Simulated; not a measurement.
Question: Coulomb parameter of the 5f shell of the curium ion Cm3+ in the model configuration [Rn] 5f6 7p1, as a second difference U = [E(n + 0.25) + E(n - 0.25) - 2 E(n)] / (0.25)^2 with all orbitals relaxed. "Bare": the charge of the atom changes with n. "Screened": the 7p shell takes up the change at fixed total charge, which measures U(5f,5f) + U(7p,7p) - 2 U(5f,7p). Method: scalar-relativistic Kohn-Sham, PBE, spin-unpolarised, spherical densities, finite nucleus; Fermi nuclear charge, rms radius 5.8153 fm; computed with a radial shooting solver on a logarithmic mesh with Libxc functionals. Estimate both.

Answer: U(bare) = 15.283 eV, U(screened by 7p) = 5.696 eV, against the Slater integral F0(5f,5f) = 21.470 eV with frozen orbitals.

Run times: 5 timed runs behind this took 0.14 to 0.15 s of wall time each (median 0.14 s), on one thread (processor not recorded).
